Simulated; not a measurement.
Fr4+, 83 electrons, occupied as [Xe] 4f14 5d10 6s1 6p3 6d1 (not the ground configuration).

All-electron calculation, scalar-relativistic Kohn-Sham, revPBE, spin-polarised, spherical densities, point nucleus; open shells are filled with parallel spins first (spin-orbit coupling, left out, can overturn this in heavy ions). Program: a radial shooting solver on a logarithmic mesh with Libxc functionals.

Energy parts (eV):
| part | energy |
|---|---|
| total | -659989.97 |
| kinetic | 760547.86 |
| electron-nucleus | -1654826.24 |
| Hartree | 245908.66 |
| exchange-correlation | -11620.26 |

Orbitals (lengths in bohr, moments of r in powers of bohr; <r^-3> diverges for s and p1/2):
orbital  occ.  eigenvalue (eV)   <1/r>  <r^-3>
1s up       1        -101468.3   111.6       -
1s down     1        -101468.1   111.6       -
2s up       1        -18599.12   26.26       -
2s down     1        -18599.03   26.26       -
2p up       3        -15720.37   22.50   37610
2p down     3        -15720.24   22.50   37610
3s up       1        -4621.853   9.710       -
3s down     1        -4621.748   9.710       -
3p up       3        -3810.929   8.639    8928
3p down     3        -3810.815   8.639    8928
3d up       5        -3048.826   8.064    1039
3d down     5        -3048.712   8.064    1039
4s up       1        -1152.429   4.211       -
4s down     1        -1152.253   4.211       -
4p up       3        -887.1323   3.747    2272
4p down     3        -886.9445   3.748    2272
4d up       5        -600.4062   3.381   237.7
4d down     5        -600.1920   3.381   237.8
4f up       7        -289.1765   3.019   51.11
4f down     7        -288.9432   3.020   51.13
5s up       1        -266.5449   1.843       -
5s down     1        -266.0439   1.843       -
5p up       3        -188.1844   1.590   486.3
5p down     3        -187.6410   1.592   487.3
5d up       5        -101.9573   1.279   38.73
5d down     5        -100.9087   1.292   39.52
5f up       0         -30.9479  0.7134   2.683
5f down     0         -27.5839  0.7426   3.027
6s up       1         -70.2591  0.7792       -
6s down     0         -66.2761  0.7917       -
6p up       3         -51.2717  0.6499   84.79
6p down     0         -46.8964  0.6508   85.60
6d up       1         -30.7938  0.4915   6.058
7s up       0         -28.1731  0.3876       -

The highest occupied level is 6d up at -30.794 eV. The configuration is held as typed, so some empty levels lie below it. Summed over all electrons, <r^2> = 47.69 bohr^2, which gives a Langevin (diamagnetic) susceptibility term of -37.8 x 10^-6 cm^3/mol.

Cost: the calculation behind this took 0.38 s on one thread (processor not recorded).
